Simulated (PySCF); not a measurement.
Identify the unknown among the candidates.

All candidates are C7H13NSi.

| technique | computed result |
| --- | --- |
| NMR, other nuclei | isotropic shieldings of nuclei other than C and H, by class: -111 (1 N), 415 (1 Si) ppm [GIAO PBE0/pcSseg-1] |
| 13C NMR | chemical shifts (computed TMS as zero) by class: 182.2 (1 C), 151.9 (1 C), 138.5 (1 C), 29.0 (1 C), 22.6 (1 C), 7.8 (2 C) ppm [GIAO PBE0/pcSseg-1] |
| Rotational structure | rotational constants A, B, C: 2.818, 0.689, 0.605 GHz [PBE0-D3(BJ)/def2-SVP] |
| Triplet | lowest triplet excitation (Tamm–Dancoff): 3.59 eV [TDA PBE0/def2-SVPD] |
| Valence photoelectron | vertical ionisation energy: 8.40 eV [ΔSCF PBE0/def2-SVPD] |
| Dipole | 1.64 D [PBE0/def2-SVPD] |
| Polarisability | 119.4 au [PBE0/def2-SVPD] |
| UV, first state | lowest singlet excitation: 4.17 eV (297 nm, f = 0.000) [TDDFT PBE0/def2-SVPD] |

The electronic properties come from PySCF, for the isolated species, density fitting. Levels stand in brackets. Geometry: PBE0-D3(BJ)/def2-SVP, one conformer, isolated molecule. Each NMR value is the plain mean over a class of atoms that symmetry, rotation or inversion makes alike.

Question: Which candidate is it?
A. `CC#C[C@@H]1C[Si@@H]1N(C)C`
B. `C#C[C@@H]1C[Si@H](N)C[C@@H]1C`
C. `C=C([SiH2]/N=C\C)C1CC1`

Answer: C. It is `C=C([SiH2]/N=C\C)C1CC1`. Numbering: `[CH2:1]=[C:2]([SiH2:3]/[N:4]=[CH:5]\[CH3:6])[CH:7]1[CH2:8][CH2:9]1`. Its formula, C7H13NSi, gives 3 degrees of unsaturation: 1 ring and 2 π bonds in the structure found. 7 carbons fall into 6 classes; from least to most shielded: C=N carbon [C5] (182.2 ppm), fully substituted alkene carbon [C2] (151.9 ppm), terminal =CH2 carbon [C1] (138.5 ppm), methyl carbon [C6] (29.0 ppm), allylic carbon [C7] (22.6 ppm), three-membered-ring carbon [C8/C9] (7.8 ppm, 2 C). The other shieldings belong to: -111 ppm, C=N nitrogen [N4]; 415 ppm, SiH2 silicon [Si3]. S1 is mainly HOMO→LUMO (weight 0.77); the largest Löwdin shares of the orbital it empties are 0.42 on the C=N nitrogen, 0.10 on the C=N carbon, 0.09 on the terminal =CH2 carbon and 0.07 on the SiH2 silicon, of the orbital it fills 0.37 on the C=N carbon, 0.31 on the C=N nitrogen, 0.08 on the SiH2 silicon and 0.07 on the methyl carbon. The optimised geometry has point group C1 and is an asymmetric top.

The others, at the same levels:
- `CC#C[C@@H]1C[Si@@H]1N(C)C` fails: its computed 13C shifts are 87.3 (1 C), 78.7 (1 C), 39.1 (2 C), 7.4 (1 C), 5.2 (1 C), -0.9 (1 C) ppm, lowest singlet excitation is 5.36 eV (231 nm, f = 0.050) (against 4.17 eV) and vertical ionisation energy is 7.50 eV (against 8.40 eV).
- `C#C[C@@H]1C[Si@H](N)C[C@@H]1C` fails: it has 7 carbon classes against 6; its computed 13C shifts are 91.3 (1 C), 75.9 (1 C), 40.6 (1 C), 36.8 (1 C), 22.2 (1 C), 18.9 (1 C), 18.0 (1 C) ppm, lowest singlet excitation is 6.34 eV (196 nm, f = 0.016) (against 4.17 eV) and vertical ionisation energy is 8.91 eV (against 8.40 eV).

Each candidate is one conformer, not necessarily the lowest. Dipoles, sizes and rotational constants follow the conformer. The torsions of the flexible species, by atom-mapped SMILES:
- `[CH2:1]=[C:2]([SiH2:3]/[N:4]=[CH:5]\[CH3:6])[CH:7]1[CH2:8][CH2:9]1`: C1–C2–Si3–N4 11°, C2–Si3–N4–C5 144°, C1–C2–C7–C8 155°
- `[CH3:1][C:2]#[C:3][C@@H:4]1[CH2:5][Si@@H:6]1[N:7]([CH3:8])[CH3:9]`: C5–Si6–N7–C8 -61°

The conformers of `C#C[C@@H]1C[Si@H](N)C[C@@H]1C` aren't listed.

Wall times with 22 atoms in the input: PBE0/pcSseg-1 NMR shielding (3 runs), 35 s to 1.8 min each; PBE0-D3(BJ)/def2-SVP geometry optimisation, 7.8 min; TDDFT PBE0/def2-SVPD (3 runs), 3.5 to 17 min each. They ran on one thread of Arm Neoverse N1 or Arm Neoverse V2. This isn't a like-for-like benchmark. The hosts were shared, so the times are rough.
